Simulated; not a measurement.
All-electron atom: the mendelevium ion Md2+ in [Rn] 5f13 (the NIST ground configuration). Method: non-relativistic Kohn-Sham, BLYP, spin-polarised, spherical densities, point nucleus; open shells are filled with parallel spins first (spin-orbit coupling, left out, can overturn this in heavy ions); relativity is left out, which matters for an element this heavy; computed with a radial shooting solver on a logarithmic mesh with Libxc functionals.

Normalised radial functions P(r) = r R(r), r in bohr:

```
   r/bohr * 6s up (the largest magnitude, 0.966, reaches the edge; | marks zero)
  0.00187                             | *
 0.002176                             | *
 0.002513                             | *
 0.002926                             | *
 0.003379                             | *
 0.003934                             |  *
 0.004543                             |  *
 0.005289                             |  *
 0.006108                             |  *
 0.007111                             |  *
 0.008213                             |  *
 0.009561                             |  *
  0.01104                             |  *
  0.01275                             | *
  0.01485                             | *
  0.01714                             |*
  0.01996                             *
  0.02305                           * |
  0.02683                          *  |
  0.03099                         *   |
  0.03608                        *    |
  0.04167                        *    |
  0.04851                        *    |
  0.05602                         *   |
  0.06521                            *|
  0.07531                             | *
  0.08768                             |    *
   0.1013                             |      *
   0.1179                             |      *
   0.1361                             |     *
   0.1585                             | *
    0.183                          *  |
   0.2131                     *       |
   0.2461                   *         |
   0.2842                    *        |
   0.3309                         *   |
   0.3821                             |  *
   0.4448                             |         *
   0.5137                             |             *
    0.598                             |            *
   0.6907                             |      *
   0.8041                         *   |
   0.9286               *             |
    1.081      *                      |
    1.248  *                          |
    1.453  *                          |
    1.679     *                       |
    1.954           *                 |
    2.257                *            |
    2.627                     *       |
    3.034                         *   |
    3.532                           * |
    4.079                            *|
    4.749                             *
    5.484                             *
```

6s up: eigenvalue -52.744 eV, 5 radial nodes at r = 0.0189, 0.0697, 0.170, 0.361, 0.765 bohr, <r> = 1.50 bohr, 90 % of the charge inside 2.14 bohr.

Time and hardware: the calculation behind this needed 0.26 s of wall time on one thread of Arm Neoverse V2. The host was shared with other jobs, which can slow a run.
